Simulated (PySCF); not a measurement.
B(NH2tBu)H3: computed shieldings and shifts

B(NH2tBu)H3, C4H14BN, point group C1.

Geometry:
```json
{"atom": "B1", "x (Å)": "1.074", "y (Å)": "-0.090", "z (Å)": "-1.967"}
{"atom": "N2", "x (Å)": "1.051", "y (Å)": "-0.064", "z (Å)": "-0.337"}
{"atom": "C3", "x (Å)": "-0.229", "y (Å)": "0.020", "z (Å)": "0.438"}
{"atom": "C4", "x (Å)": "0.128", "y (Å)": "0.009", "z (Å)": "1.923"}
{"atom": "C5", "x (Å)": "-0.936", "y (Å)": "1.318", "z (Å)": "0.071"}
{"atom": "C6", "x (Å)": "-1.090", "y (Å)": "-1.187", "z (Å)": "0.089"}
{"atom": "H7", "x (Å)": "1.551", "y (Å)": "-0.902", "z (Å)": "-0.033"}
{"atom": "H8", "x (Å)": "1.643", "y (Å)": "0.719", "z (Å)": "-0.055"}
{"atom": "H9", "x (Å)": "0.657", "y (Å)": "-0.917", "z (Å)": "2.202"}
{"atom": "H10", "x (Å)": "-0.782", "y (Å)": "0.068", "z (Å)": "2.538"}
{"atom": "H11", "x (Å)": "0.766", "y (Å)": "0.867", "z (Å)": "2.189"}
{"atom": "H12", "x (Å)": "-0.303", "y (Å)": "2.193", "z (Å)": "0.290"}
{"atom": "H13", "x (Å)": "-1.188", "y (Å)": "1.340", "z (Å)": "-0.997"}
{"atom": "H14", "x (Å)": "-1.860", "y (Å)": "1.415", "z (Å)": "0.659"}
{"atom": "H15", "x (Å)": "-1.346", "y (Å)": "-1.191", "z (Å)": "-0.979"}
{"atom": "H16", "x (Å)": "-0.567", "y (Å)": "-2.130", "z (Å)": "0.316"}
{"atom": "H17", "x (Å)": "-2.017", "y (Å)": "-1.164", "z (Å)": "0.680"}
{"atom": "H18", "x (Å)": "2.271", "y (Å)": "-0.142", "z (Å)": "-2.235"}
{"atom": "H19", "x (Å)": "0.561", "y (Å)": "0.948", "z (Å)": "-2.363"}
{"atom": "H20", "x (Å)": "0.480", "y (Å)": "-1.096", "z (Å)": "-2.330"}
```

GIAO calculations in PySCF 2.14 on the PBE0-D3(BJ)/def2-SVP structure: isolated species, non-relativistic, equivalent atoms averaged; basis pcSseg-1.

(1) Give the isotropic shieldings (ppm) with KT2, PBE0.

(2) And the chemical shifts, against references computed in the same way?

(3) Which part of the shielding of N2 depends on the functional?

(4) What couplings does B3LYP/pcJ-1 (spin–dipole term only in couplings to heteroatoms) give?

## Answers

(1) 
```tsv
atoms	environment	KT2	PBE0
N2	nitrogen bonded to C, B, 2 H	169.8	176.7
C3	carbon bonded to 3 C, N	129.3	133.1
C4/C5/C6	carbon bonded to C, 3 H	153.8	154.9
B1	boron bonded to N, 3 H	126.8	128.2
H7/H8	hydrogen on a nitrogen bonded to C, B	28.44	28.75
H18/H19/H20	hydrogen on a boron bonded to N	29.12	29.34
H9/H10/H11/H12/H13/H14/H15/H16/H17	hydrogen on a carbon bonded to C	29.92	30.05
HOMO–LUMO gap (eV)	–	5.72	7.97
```

(2) 
```json
{"atoms": "N2", "nucleus, reference": "15N, NH3", "KT2": "94.5", "PBE0": "89.0"}
{"atoms": "C3", "nucleus, reference": "13C, TMS", "KT2": "53.9", "PBE0": "51.3"}
{"atoms": "C4/C5/C6", "nucleus, reference": "13C, TMS", "KT2": "29.5", "PBE0": "29.5"}
{"atoms": "B1", "nucleus, reference": "11B, BF3·OEt2", "KT2": "-26.9", "PBE0": "-27.4"}
{"atoms": "H7/H8", "nucleus, reference": "1H, TMS", "KT2": "2.74", "PBE0": "2.52"}
{"atoms": "H18/H19/H20", "nucleus, reference": "1H, TMS", "KT2": "2.06", "PBE0": "1.93"}
{"atoms": "H9/H10/H11/H12/H13/H14/H15/H16/H17", "nucleus, reference": "1H, TMS", "KT2": "1.26", "PBE0": "1.22"}
```

(3) Diamagnetic: KT2 319, PBE0 320 ppm; paramagnetic: KT2 -149, PBE0 -143 ppm. The diamagnetic part, set mainly by inner electrons, hardly moves; the paramagnetic part goes with low-lying magnetically allowed excitations and carries the spread.

(4) 1J(C4,H9) = 134.2, 1J(B1,H18) = 109.3, 1J(N2,H7) = -69.4, 1J(C3,C4) = 38.7, 1J(N2,C3) = -4.3, 1J(B1,N2) = -3.4, 2J(H7,H8) = -14.8, 2J(H9,H10) = -14.1, 2J(H18,H19) = -9.7, 2J(B1,H7) = -3.4, 2J(C3,H9) = -3.2, 2J(C3,H7) = -2.3, 2J(N2,H18) = -2.0, 3J(H7,H18) = 5.0 Hz (averaged over equivalent pairs; isotopes 13C, 1H, 11B, 15N).

The averaged H atoms aren't alike in the static structure (σ from 29 to 31 ppm); the average presumes fast exchange among these sites. Experimental scales use liquid or dissolved standards, which lie at an offset from isolated NH3 (liquid NH3: subtract about 20 ppm).

Wall-clock times with 20 atoms in the input: PBE0/pcSseg-1 NMR shielding, 74 s; KT2/pcSseg-1 NMR shielding, 89 s; B3LYP/pcJ-1 indirect spin-spin coupling, 3.1 min. They ran on one thread of AMD EPYC. This isn't a like-for-like benchmark. The hosts were shared, so the times are rough.
